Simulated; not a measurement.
The numbers below are computed, except where a source is named.
Ra IV, 85 electrons, occupied as [Hg] 6p5. Code: a radial shooting solver on a logarithmic mesh with Libxc functionals. Model: scalar-relativistic Kohn-Sham, PBEsol, spin-polarised, spherical densities, point nucleus; open shells are filled with parallel spins first (spin-orbit coupling, left out, can overturn this in heavy ions).

Normalised radial functions P(r) = r R(r), r in bohr:

r,5p down,5d up,6s down
0.002887,0.0233,0.0003,0.0998
0.003882,0.0370,0.0007,0.1110
0.005219,0.0582,0.0015,0.1171
0.007016,0.0901,0.0033,0.1137
0.009433,0.1358,0.0071,0.0952
0.01268,0.1972,0.0150,0.0560
0.01705,0.2706,0.0308,-0.0062
0.02293,0.3409,0.0608,-0.0843
0.03082,0.3746,0.1138,-0.1547
0.04144,0.3191,0.1975,-0.1755
0.05572,0.1259,0.3078,-0.1030
0.07491,-0.1896,0.4104,0.0630
0.1007,-0.4747,0.4247,0.2256
0.1354,-0.4588,0.2486,0.2122
0.182,0.0059,-0.1364,-0.0493
0.2448,0.6095,-0.5352,-0.3277
0.3264,0.6893,-0.5922,-0.2441
0.4389,-0.0358,-0.1178,0.2207
0.5901,-0.9883,0.6360,0.5202
0.7933,-1.3175,1.1246,0.1758
1.067,-0.9183,1.0535,-0.5386
1.434,-0.3742,0.6369,-0.9362
1.928,-0.0865,0.2529,-0.7726
2.592,-0.0101,0.0616,-0.3721
3.485,-0.0005,0.0080,-0.1014
4.686,0.0000,0.0005,-0.0140
6.3,0.0000,0.0000,-0.0008

5p down: eigenvalue -184.02 eV, 3 radial nodes at r = 0.0633, 0.182, 0.434 bohr, <r> = 0.825 bohr, 90 % of the charge inside 1.18 bohr. 5d up: eigenvalue -93.641 eV, 2 radial nodes at r = 0.166, 0.461 bohr, <r> = 0.994 bohr, 90 % of the charge inside 1.46 bohr. 6s down: eigenvalue -58.127 eV, 5 radial nodes at r = 0.0166, 0.0678, 0.174, 0.386, 0.856 bohr, <r> = 1.64 bohr, 90 % of the charge inside 2.33 bohr.

Cost: the run behind this took 0.48 s of wall time on one thread (processor not recorded).
